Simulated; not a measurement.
Db II, configuration [Rn] 5f13 7s2 7p3 (not the ground configuration).

All-electron calculation, Dirac Kohn-Sham, LDA (Slater exchange, Perdew-Wang correlation), spin-unpolarised, spherical densities, finite nucleus; open shells fill j = l - 1/2 first; Fermi nuclear charge, rms radius 5.96 fm (estimated from 0.836 A^(1/3) + 0.57 fm). Program: a radial shooting solver on a logarithmic mesh with Libxc functionals.

Energy parts (hartree):
| part | energy |
|---|---|
| total | -39698.4500 |
| kinetic | 53074.3496 |
| electron-nucleus | -106556.9635 |
| Hartree | 14380.9526 |
| exchange-correlation | -596.7887 |

Orbitals (lengths in bohr, moments of r in powers of bohr; <r^-3> diverges for s and p1/2):
| orbital | occ. | eigenvalue (hartree) | <r^2> | <r^-3> | <r^4> | <r> |
|---|---|---|---|---|---|---|
| 1s1/2 | 2 | -5916.137 | 0.0001761 | - | 9.366e-08 | 0.01107 |
| 2s1/2 | 2 | -1166.453 | 0.002531 | - | 0.00001176 | 0.04550 |
| 2p1/2 | 2 | -1132.960 | 0.001675 | - | 6.352e-06 | 0.03593 |
| 2p3/2 | 4 | -855.0172 | 0.002826 | 57740 | 0.00001577 | 0.04810 |
| 3s1/2 | 2 | -307.1495 | 0.01654 | - | 0.0004192 | 0.1196 |
| 3p1/2 | 2 | -291.1364 | 0.01458 | - | 0.0003438 | 0.1112 |
| 3p3/2 | 4 | -224.9413 | 0.02057 | 15200 | 0.0006630 | 0.1329 |
| 3d3/2 | 4 | -199.7035 | 0.01517 | 2742 | 0.0004049 | 0.1136 |
| 3d5/2 | 6 | -187.5096 | 0.01671 | 1928 | 0.0004823 | 0.1197 |
| 4s1/2 | 2 | -84.84974 | 0.07487 | - | 0.008021 | 0.2571 |
| 4p1/2 | 2 | -77.21560 | 0.07323 | - | 0.007852 | 0.2532 |
| 4p3/2 | 4 | -58.84687 | 0.09816 | 4309 | 0.01395 | 0.2939 |
| 4d3/2 | 4 | -46.83388 | 0.09440 | 751.2 | 0.01358 | 0.2863 |
| 4d5/2 | 6 | -43.67783 | 0.1018 | 510.7 | 0.01571 | 0.2976 |
| 4f5/2 | 6 | -27.84249 | 0.08962 | 135.6 | 0.01374 | 0.2782 |
| 4f7/2 | 8 | -26.94076 | 0.09293 | 124.3 | 0.01471 | 0.2835 |
| 5s1/2 | 2 | -21.06109 | 0.2977 | - | 0.1235 | 0.5157 |
| 5p1/2 | 2 | -17.78430 | 0.3131 | - | 0.1388 | 0.5276 |
| 5p3/2 | 4 | -12.78012 | 0.4195 | 1165 | 0.2495 | 0.6112 |
| 5d3/2 | 4 | -7.98481 | 0.4915 | 178.3 | 0.3587 | 0.6580 |
| 5d5/2 | 6 | -7.25333 | 0.5328 | 118.5 | 0.4223 | 0.6852 |
| 6s1/2 | 2 | -3.90612 | 1.344 | - | 2.554 | 1.098 |
| 6p1/2 | 2 | -2.83718 | 1.590 | - | 3.667 | 1.192 |
| 6p3/2 | 4 | -1.93172 | 2.276 | 199.2 | 7.574 | 1.426 |
| 5f5/2 | 6 | -1.80996 | 0.8847 | 20.12 | 1.413 | 0.8656 |
| 5f7/2 | 7 | -1.68179 | 0.9327 | 17.99 | 1.582 | 0.8881 |
| 7s1/2 | 2 | -0.68508 | 7.620 | - | 84.04 | 2.613 |
| 7p1/2 | 2 | -0.44734 | 10.62 | - | 167.4 | 3.077 |
| 7p3/2 | 1 | -0.33031 | 15.24 | 25.99 | 342.4 | 3.688 |

The highest occupied level is 7p3/2 at -8.988 eV. Summed over all electrons, <r^2> = 89.87 bohr^2, which gives a Langevin (diamagnetic) susceptibility term of -71.2 x 10^-6 cm^3/mol.

Cost: the calculation behind this needed 0.21 s of wall time on one thread (processor not recorded).
